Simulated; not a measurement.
The numbers below are computed, except where a source is named.
Removal energies from the roentgenium ion Rg10+, [Rn] 5f14 6d(3/2: 1, 5/2: 0), by Delta-SCF beside the eigenvalue of the level emptied. Level of theory: Dirac Kohn-Sham, relativistic LDA (MacDonald-Vosko exchange, VWN5 correlation), spin-unpolarised, spherical densities, finite nucleus; Fermi nuclear charge, rms radius of each element as measured or else 0.836 A^(1/3) + 0.57 fm (a radial shooting solver on a logarithmic mesh with Libxc functionals). Sub-shells are occupied by j as written (lower j first in brackets).

removed from                              final configuration  Delta-SCF (eV)  -eigenvalue (eV)
6d3/2                                               [Rn] 5f14          149.73            141.45
6p3/2         [Hg] 5f14 6p(1/2: 2, 3/2: 3) 6d(3/2: 1, 5/2: 0)          198.86            189.43
5f7/2              [Rn] 5f(5/2: 6, 7/2: 7) 6d(3/2: 1, 5/2: 0)          222.59            209.28
5f5/2              [Rn] 5f(5/2: 5, 7/2: 8) 6d(3/2: 1, 5/2: 0)          228.76            215.27

Run times: 5 timed runs behind this took 0.16 to 0.18 s of wall time each (median 0.18 s), on one thread (processor not recorded).
